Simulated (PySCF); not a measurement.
FGaH₄O, neutral, multiplicity 1. Atoms are numbered in the order given.

```xyz
7

Ga     0.3561    -0.4289    -0.0501
H      0.6090    -1.2289     1.2703
H      1.2515    -0.2025    -1.3221
F     -1.4307    -0.2269    -0.4170
O      0.0539     1.6230     0.6246
H     -0.8918     1.5187     0.3586
H      0.4360     2.2674     0.0016
```

Geometry optimised at PBE-D3(BJ)/def2-TZVP.

Level of theory: r2SCAN/def2-TZVPD run with PySCF.

Mulliken values depend strongly on the basis, most of all with diffuse functions as here. Atomic charges (e):

```tsv
atom	IAO	meta-Löwdin	Mulliken
Ga1	0.73	0.57	0.65
H2	-0.15	-0.08	-0.17
H3	-0.16	-0.09	-0.18
F4	-0.58	-0.57	-0.49
O5	-0.61	-0.57	-0.55
H6	0.39	0.38	0.39
H7	0.39	0.37	0.36
```
